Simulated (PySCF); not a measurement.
Al(H)(OH)(nPr) (C₃H₉AlO), SMILES [OH][AlH][CH2]CC. Atoms are numbered in the order given.

```xyz
14

Al    -0.4402     1.2038     0.5767
H     -2.0060     1.3190     0.8253
O      0.5675     2.5083     1.0358
H      0.2734     3.3297     1.4397
C      0.4377    -0.3464    -0.2328
C     -0.4682    -1.5372    -0.5872
C      0.2820    -2.7096    -1.2213
H      1.2450    -0.6727     0.4515
H      0.9717     0.0054    -1.1374
H     -0.9929    -1.8915     0.3189
H     -1.2696    -1.2072    -1.2734
H      0.7825    -2.4000    -2.1541
H     -0.3934    -3.5467    -1.4636
H      1.0626    -3.0924    -0.5426
```
Charge 0, spin multiplicity 1.

Geometry: B3LYP-D3(BJ)/def2-SVP. The structure was generated by enumeration; whether it is a known compound was not checked. One conformer was computed; it need not be the lowest.

The numbers are results of PBE/def2-TZVP (PySCF), not measurements.

ESP charges are fitted to the potential on shells at 1.4 to 2.0 van der Waals radii. Atomic charges (e):

```tsv
atom	meta-Löwdin	Löwdin	ESP fit	Mulliken	IAO
Al1	0.81	0.17	0.80	0.44	___
H2	-0.16	-0.11	-0.30	-0.10	___
O3	-0.75	-0.12	-0.79	-0.51	___
H4	0.34	0.17	0.41	0.30	0.36
C5	-0.50	-0.40	-0.29	-0.38	-0.64
C6	-0.18	-0.32	0.28	-0.17	-0.24
C7	-0.34	-0.33	-0.38	-0.33	-0.42
H8	0.12	0.16	0.05	0.12	0.15
H9	0.12	0.16	0.05	0.12	0.15
H10	0.10	0.14	-0.05	0.10	___
H11	0.10	0.14	-0.05	0.10	___
H12	0.11	0.12	0.08	0.11	___
H13	0.11	0.12	0.09	0.11	___
H14	0.11	0.12	0.08	0.11	___
```

Question: Fill in the missing entries. (The exact figures need the calculation; the answer reports its results.)

Answer: 
- Al1, IAO: 0.98
- H2, IAO: -0.22
- O3, IAO: -0.79
- H10, IAO: 0.13
- H11, IAO: 0.13
- H12, IAO: 0.14
- H13, IAO: 0.14
- H14, IAO: 0.14
